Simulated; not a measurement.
The numbers below are computed, except where a source is named.
All-electron atom: Sg2+ in [Rn] 5f14 6d3 7s1.

Level of theory: Dirac Kohn-Sham, PBE, spin-unpolarised, spherical densities, finite nucleus; open shells are shared between the two j in proportion to 2j + 1; Fermi nuclear charge, rms radius 5.97 fm (estimated from 0.836 A^(1/3) + 0.57 fm) (a radial shooting solver on a logarithmic mesh with Libxc functionals).

Energy parts (eV):
total: -1108718.08
kinetic: 1495432.04
electron-nucleus: -2988111.22
Hartree: 401057.87
exchange-correlation: -17096.78

Orbitals (lengths in bohr, moments of r in powers of bohr):
| orbital | occ. | eigenvalue (eV) | <r^4> | <r^2> | small-component weight |
|---|---|---|---|---|---|
| 1s1/2 | 2 | -165134.3 | 8.828e-08 | 0.0001705 | 1.79e-01 |
| 2s1/2 | 2 | -32689.46 | 0.00001101 | 0.002446 | 4.35e-02 |
| 2p1/2 | 2 | -31758.65 | 5.923e-06 | 0.001613 | 4.40e-02 |
| 2p3/2 | 4 | -23787.93 | 0.00001509 | 0.002764 | 3.45e-02 |
| 3s1/2 | 2 | -8626.281 | 0.0003930 | 0.01601 | 1.52e-02 |
| 3p1/2 | 2 | -8180.856 | 0.0003217 | 0.01410 | 1.53e-02 |
| 3p3/2 | 4 | -6278.225 | 0.0006321 | 0.02008 | 1.25e-02 |
| 3d3/2 | 4 | -5579.975 | 0.0003853 | 0.01479 | 1.24e-02 |
| 3d5/2 | 6 | -5233.120 | 0.0004606 | 0.01633 | 1.17e-02 |
| 4s1/2 | 2 | -2391.720 | 0.007492 | 0.07237 | 5.83e-03 |
| 4p1/2 | 2 | -2178.560 | 0.007322 | 0.07072 | 5.74e-03 |
| 4p3/2 | 4 | -1648.803 | 0.01318 | 0.09543 | 4.66e-03 |
| 4d3/2 | 4 | -1315.067 | 0.01279 | 0.09162 | 4.44e-03 |
| 4d5/2 | 6 | -1224.764 | 0.01483 | 0.09888 | 4.20e-03 |
| 4f5/2 | 6 | -785.4029 | 0.01285 | 0.08676 | 3.85e-03 |
| 4f7/2 | 8 | -759.4916 | 0.01377 | 0.09001 | 3.76e-03 |
| 5s1/2 | 2 | -592.9271 | 0.1150 | 0.2874 | 2.12e-03 |
| 5p1/2 | 2 | -501.1124 | 0.1288 | 0.3018 | 2.01e-03 |
| 5p3/2 | 4 | -356.7692 | 0.2343 | 0.4067 | 1.58e-03 |
| 5d3/2 | 4 | -222.7689 | 0.3349 | 0.4750 | 1.35e-03 |
| 5d5/2 | 6 | -201.7933 | 0.3954 | 0.5155 | 1.26e-03 |
| 5f5/2 | 6 | -49.4063 | 1.360 | 0.8593 | 8.02e-04 |
| 5f7/2 | 8 | -45.7017 | 1.542 | 0.9097 | 7.65e-04 |
| 6s1/2 | 2 | -107.9118 | 2.442 | 1.310 | 5.55e-04 |
| 6p1/2 | 2 | -78.1199 | 3.578 | 1.563 | 4.65e-04 |
| 6p3/2 | 4 | -52.8693 | 7.899 | 2.306 | 3.14e-04 |
| 6d3/2 | 1.2 | -21.1870 | 34.81 | 4.573 | 1.55e-04 |
| 6d5/2 | 1.8 | -19.4486 | 44.30 | 5.159 | 1.36e-04 |
| 7s1/2 | 1 | -21.7281 | 91.66 | 7.956 | 9.07e-05 |

The highest occupied level is 6d5/2 at -19.449 eV. The electron density at the nucleus is 2.053e+07 e/bohr^3. Summed over all electrons, <r^2> = 61.12 bohr^2, which gives a Langevin (diamagnetic) susceptibility term of -48.4 x 10^-6 cm^3/mol.

Timing: the run behind this took 0.23 s (wall time) on one thread (processor not recorded).
